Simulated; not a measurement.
Consider the substitution at a C–B bond: `CCBO[SiH3]` + `CC(C)S` → `CCSC(C)C` + `BO[SiH3]`.

Isolated molecules relaxed with PBE0-D4/def2-TZVP; ΔE leaves out vibrations. CBS: MP2 limit from def2 TZ/QZ plus the TZ coupled-cluster correction, frozen cores. DFT in def2-TZVPP. B3LYP here is the variant with VWN-RPA as its local correlation; programs differ in this. HSE06 is defined as in plane-wave codes. One conformer a species, not always the lowest.

```
             level  ΔE (kJ/mol)  difference from CCSD(T)/CBS
            PBE-D4         49.3                          2.4
         revPBE-D4         44.7                         -2.2
           BLYP-D4         45.5                         -1.4
         r2SCAN-D4         52.2                          5.3
            B97M-V         56.7                          9.8
           PBE0-D4         50.7                          3.8
          B3LYP-D4         48.0                          1.1
        r2SCANh-D4         52.4                          5.5
        r2SCAN0-D4         52.6                          5.7
          HSE06-D4         50.9                          4.0
          BHLYP-D4         49.4                          2.5
      CAM-B3LYP-D4         51.1                          4.2
           ωB97X-V         48.4                          1.5
           ωB97M-V         50.5                          3.6
          PBE-QIDH         50.4                          3.5
               PBE         53.6                          6.7
            revPBE         54.9                          8.0
              BLYP         54.2                          7.3
            r2SCAN         53.5                          6.6
              PBE0         54.5                          7.6
             B3LYP         54.7                          7.8
             HSE06         54.5                          7.6
             BHLYP         54.8                          7.9
         CAM-B3LYP         55.0                          8.1
           LC-ωPBE         55.2                          8.3
RPA@PBE/def2-TZVPP         45.7                         -1.2
       HF/def2-SVP         62.4                         15.5
      MP2/def2-SVP         52.3                          5.4
     CCSD/def2-SVP         57.0                         10.1
  CCSD(T)/def2-SVP         54.8                          7.9
     HF/def2-TZVPP         54.8                          7.9
    MP2/def2-TZVPP         44.4                         -2.5
   CCSD/def2-TZVPP         51.4                          4.5
CCSD(T)/def2-TZVPP         48.8                          1.9
     HF/def2-QZVPP         54.6                          7.7
    MP2/def2-QZVPP         43.3                         -3.6
SCS-MP2/def2-QZVPP         43.8                         -3.1
      HF/CBS(def2)         54.6                          7.7
     MP2/CBS(def2)         42.6                         -4.3
    CCSD/CBS(def2)         49.6                          2.7
       CCSD(T)/CBS         46.9                            0
```

Largest T1 diagnostic among the species: 0.013.

In def2-TZVPP, CCSD(T) changes the Hartree–Fock value by −6.1 kJ/mol (the triples alone add −2.6 kJ/mol) and MP2 changes it by −10.4 kJ/mol. At CCSD(T), def2-SVP lies +7.9 kJ/mol from the extrapolated value and def2-TZVPP +1.8 kJ/mol.

CCSD(T)/CBS has its own doubt, a few kJ/mol and more with outer-core shells, so smaller differences from it don't rank the levels.

Wall times of runs on species here (8 to 18 atoms): revPBE-D4/def2-TZVPP single point (4 runs), 0.8 to 12 s each on 2 to 4 threads, plus one NVIDIA H100 GPU for one of the runs; BHLYP-D4/def2-TZVPP single point (4 runs), 1 to 10 s each on 2 to 4 threads, plus one NVIDIA H100 GPU for one of the runs; r2SCAN-D4/def2-TZVPP single point (4 runs), 1.8 to 11 s each on 2 to 4 threads, plus one NVIDIA H100 GPU for one of the runs; r2SCANh-D4/def2-TZVPP single point (4 runs), 1.8 to 11 s each on 2 to 4 threads, plus one NVIDIA H100 GPU for one of the runs; wB97M-V/def2-TZVPP single point (4 runs), 3.7 to 16 s each on 2 to 4 threads, plus one NVIDIA H100 GPU for one of the runs; PBE0-D4/def2-TZVP vibrational analysis (3 runs), 25 s to 4 min each on 4 threads. They ran on AMD EPYC 7R13 or Arm Neoverse V2 (where recorded). Some hosts and some GPUs were shared, so the times are rough. The program was a development build.
